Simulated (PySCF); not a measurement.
Several species in one continuum solvent.

Level: PBE0/def2-SVPD in PySCF, non-relativistic, each on one gas-phase PBE0-D3(BJ)/def2-SVP geometry that isn't relaxed in the solvent. The solvent is an IEF-PCM continuum (van der Waals radii × 1.2). The model holds no explicit solvent molecules, cavitation or dispersion. Spin–orbit coupling is left out although an atom past zinc is present.

**Question.** Order them by E(solvent) − E(gas) in chloroform (ε = 4.711), most negative first (kcal/mol).
A. `[CH2:1]=[CH:2][CH2:3][C:4]([CH3:5])([CH3:6])[AsH2:7]` with C1–C2–C3–C4 -113°, C2–C3–C4–C5 -59°, C3–C4–As7–H -74° and -167°
B. `[CH3:1][As:2]([CH3:3])[CH2:4][CH:5]1[CH2:6][CH2:7]1` with C1–As2–C4–C5 168°, As2–C4–C5–C6 149°
C. `[CH3:1][C@@H:2]([CH2:3][AsH2:4])[CH:5]1[CH2:6][CH2:7]1` with C1–C2–C3–As4 -62°, C2–C3–As4–H -72° and -165°, C1–C2–C5–C6 154°

**Answer.** B (-2.0), A (-1.6), C (-1.4).

| SMILES | charge | ΔE (kcal/mol) | polarisation term (kcal/mol) | HOMO shift (eV) | dipole gas (D) | dipole solvent (D) | atoms | lowest singlet, gas (eV) | lowest singlet, solvent (eV) |
| --- | --- | --- | --- | --- | --- | --- | --- | --- | --- |
| C[As](C)CC1CC1 | 0 | -2.0 | -2.2 | -0.02 | 1.04 | 1.44 | 20 | 6.14 | 6.16 |
| C=CCC(C)(C)[AsH2] | 0 | -1.6 | -1.8 | +0.04 | 0.96 | 1.15 | 20 | 5.90 | 5.91 |
| C[C@@H](C[AsH2])C1CC1 | 0 | -1.4 | -1.5 | +0.02 | 1.15 | 1.38 | 20 | 6.21 | 6.23 |

The polarisation term is half the interaction of the solute with the induced surface charges. Singlets are vertical TDDFT energies (frozen core, non-equilibrium response), the lowest in each medium.

Timing: 6 timed runs behind this (TDDFT PBE0/def2-SVPD; inputs of 20 atoms) took 50 s to 4.5 min of wall time each (median 2.5 min), on one thread of Arm Neoverse N1 or Arm Neoverse V2. The hosts were shared with other jobs.
